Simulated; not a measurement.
The numbers below are computed, except where a source is named.
Polarisability of neutral uranium, [Rn] 5f3 6d1 7s2, at imaginary frequency. Level of theory: scalar-relativistic Kohn-Sham, LB94 model potential, spin-polarised, spherical densities, finite nucleus; open shells are filled with parallel spins first (spin-orbit coupling, left out, can overturn this in heavy ions); Fermi nuclear charge, rms radius 5.8571 fm (a radial shooting solver on a logarithmic mesh with Libxc functionals). Response by self-consistent Sternheimer equations with the Hartree and adiabatic LDA kernel, the relativistic mass of each level held fixed and spin-orbit coupling left out.

| w (hartree) | alpha1(iw) (bohr^3) |
|---|---|
| 0.00266 | 114.3 |
| 0.0143 | 113.4 |
| 0.0360 | 108.4 |
| 0.0697 | 95.75 |
| 0.118 | 75.30 |
| 0.186 | 52.95 |
| 0.280 | 34.75 |
| 0.413 | 22.31 |
| 0.605 | 14.31 |
| 0.892 | 9.066 |
| 1.35 | 5.463 |
| 2.12 | 2.996 |
| 3.59 | 1.420 |
| 6.94 | 0.5195 |
| 17.5 | 0.1154 |

Static values: alpha1 = 114.3 bohr^3 (16.94 angstrom^3; uncoupled 217.7). Recommended static value: 129 bohr^3 (Schwerdtfeger and Nagle, 2023 table).

The calculation behind this needed 4.2 s (wall time) on one thread (processor not recorded).
